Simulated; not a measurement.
Calculated with an electronic-structure code (gas phase, PBE0-D4/def2-TZVP geometries, no zero-point term in ΔE). CCSD(T)/CBS adds triple-zeta CCSD(T) − MP2 to the extrapolated MP2 energy (def2 sets, frozen cores). This one scheme is used for every species. DFT in def2-TZVPP. def2 core potentials past Kr. For Sb outer-core shells are correlated without core-valence functions, which leaves a few kJ/mol of doubt a bond. Each species was taken in one conformer, which may not be the lowest.

Reaction (ligand exchange at the Sb–N bond): `OC(O)[NH][SbH2]` + `C#CO` → `C#C[O][SbH2]` + `NC(O)O`

**Question.** Is it downhill or uphill in electronic energy at CCSD(T)/CBS, and by how much? (An estimate is asked.)

**Answer.** The calculation gave: Downhill: ΔE = -44.5 kJ/mol.

**Question.** What do these levels give: BLYP-D4, BHLYP-D4, ωB97X-V, PBE-QIDH, PBE, revPBE, BLYP, CAM-B3LYP, HF/def2-SVP, MP2/def2-SVP, CCSD/def2-TZVPP, MP2/CBS(def2)? (Estimate.)

**Answer.** The calculation gave: BLYP-D4 -49.6, BHLYP-D4 -48.8, ωB97X-V -46.2, PBE-QIDH -44.2, PBE -49.0, revPBE -51.8, BLYP -56.9, CAM-B3LYP -52.3, HF/def2-SVP -50.4, MP2/def2-SVP -41.1, CCSD/def2-TZVPP -44.0, MP2/CBS(def2) -43.8 kJ/mol.

**Question.** What do rigid-rotor, harmonic-oscillator terms from PBE0-D4/def2-TZVP frequencies (298.15 K, 1 bar) make of the CCSD(T)/CBS value? (An estimate is asked.)

**Answer.** The calculation gave: ΔZPE = +4.6 kJ/mol, ΔH = -41.4 kJ/mol, ΔS = 2 J/(mol·K), ΔG = -42.0 kJ/mol.

Largest T1 diagnostic among the species: 0.015.

In def2-TZVPP, CCSD(T) changes the Hartree–Fock value by +13.8 kJ/mol (the triples alone add +1.1 kJ/mol) and MP2 changes it by +14.5 kJ/mol. At CCSD(T), def2-SVP lies +3.7 kJ/mol from the extrapolated value and def2-TZVPP +1.6 kJ/mol. The D4 term adds +5.7 kJ/mol with B3LYP and +3.0 kJ/mol with PBE0; it sums over pairs of atoms, weighted by their polarisabilities, and B3LYP, whose exchange is more repulsive, gets the larger term.

B3LYP here is the variant with VWN-RPA as its local correlation; programs differ in this.

Wall times of runs on species here (5 to 11 atoms): BLYP-D4/def2-TZVPP single point (4 runs), 0.4 to 2.3 s each; BHLYP-D4/def2-TZVPP single point (4 runs), 0.55 to 3.5 s each; CCSD(T)/def2-SVP single point (4 runs), 0.3 to 12 s each; wB97X-V/def2-TZVPP single point (4 runs), 1.1 to 9 s each; CCSD(T)/def2-TZVPP single point (4 runs), 2.7 s to 6.1 min each; PBE0-D4/def2-TZVP vibrational analysis (4 runs), 10 s to 3.1 min each. They ran on 2 to 4 threads of various AMD EPYC and Arm Neoverse processors. The hosts were shared, so the times are rough. The program was a development build.
